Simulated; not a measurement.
Results of a calculation; reference values are marked as such.
Coulomb parameter of the 5f shell of the americium ion Am+ in the model configuration [Rn] 5f6 6d1 7s1, as a second difference U = [E(n + 1) + E(n - 1) - 2 E(n)] / (1)^2 with all orbitals relaxed. "Bare": the charge of the atom changes with n. "Screened": the 6d shell takes up the change at fixed total charge, which measures U(5f,5f) + U(6d,6d) - 2 U(5f,6d). Level of theory: Dirac Kohn-Sham, PBEsol, spin-unpolarised, spherical densities, finite nucleus; open shells are shared between the two j in proportion to 2j + 1; Fermi nuclear charge, rms radius 5.9048 fm (a radial shooting solver on a logarithmic mesh with Libxc functionals).

case            configuration  E - E(n) (eV)
start        [Rn] 5f6 6d1 7s1          0.000
bare +1      [Rn] 5f7 6d1 7s1         -6.819
bare -1      [Rn] 5f5 6d1 7s1         18.444
screened +1      [Rn] 5f7 7s1         -3.084
screened -1  [Rn] 5f5 6d2 7s1          5.558

U(bare) = 11.625 eV, U(screened by 6d) = 2.475 eV, against the Slater integral F0(5f,5f) = 19.220 eV with frozen orbitals.

Timing: 5 timed runs behind this needed 0.2 to 0.23 s of wall time each (median 0.22 s), on one thread (processor not recorded).
